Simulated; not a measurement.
In IV, configuration [Kr] 4d10. All-electron calculation, non-relativistic Kohn-Sham, SOGGA, spin-polarised, spherical densities, point nucleus; relativity is left out, which matters for an element this heavy. Program: a radial shooting solver on a logarithmic mesh with Libxc functionals.

Normalised radial functions P(r) = r R(r), r in bohr:

```
   r/bohr * 4s, o 4p (the largest magnitude, 1.25, reaches the edge; | marks zero, & curves that meet)
 0.002236                             o *
 0.003309                             o  *
 0.004936                             o   *
 0.007306                             |o   *
  0.01081                             |o    *
    0.016                             | o   *
  0.02368                             |   o*
  0.03505                             | *   o
  0.05186                         *   |        o
  0.07737                    *        |        o
   0.1145                     *       |   o
   0.1695                       o     |  *
   0.2508               o             |              *
   0.3712                       o     |       *
   0.5493              *              |             o
   0.8129  *                          |                         o
    1.213             *               |                 o
    1.795                         *   |     o
    2.656                             *o
    3.931                             &
```

4s: eigenvalue -139.57 eV, 3 radial nodes at r = 0.0400, 0.156, 0.429 bohr, <r> = 0.878 bohr, 90 % of the charge inside 1.27 bohr. 4p: eigenvalue -104.97 eV, 2 radial nodes at r = 0.136, 0.425 bohr, <r> = 0.934 bohr, 90 % of the charge inside 1.38 bohr.

The run behind this took 0.15 s (wall time) on one thread (processor not recorded).
